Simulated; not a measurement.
The input (input.yaml):

```yaml
crystal:
  periodic: [false, false, false]
  atoms:
    - { symbol: Sn, position_ang: [-0.160381, 0.087039, -0.060966] }
    - { symbol: O, position_ang: [-0.469903, 0.206394, 1.872843] }
    - { symbol: H, position_ang: [-0.142301, -0.563053, 2.355321] }
    - { symbol: Cl, position_ang: [2.13049, -0.182268, -0.435342] }
    - { symbol: H, position_ang: [-0.774921, 1.484058, -0.798167] }
    - { symbol: Cl, position_ang: [-1.174484, -1.86037, -0.86099] }
basis:
  gaussian: { orbitals: def2-SVP }
hamiltonian:
  xc: pbe0
  dispersion: d4
md:
  timestep: 0.5
  n_steps: 100
  ensemble: nvt_langevin
  temperature: 300.0
  initial_velocities: maxwell_boltzmann
  seed: 993904
  friction: 0.005
```

Command:

```bash
$ dft run input.yaml --threads 2 --pin off --max-ram 3072MiB --backend cpu --events-out ev --progress --plain --runs-dir out
```

Hardware: 2 threads of Arm Neoverse V1 (shared host).

Roughly how long does this run take, and how much memory?

4.4 min, with a peak of 0.19 GiB, for 101 ionic steps.
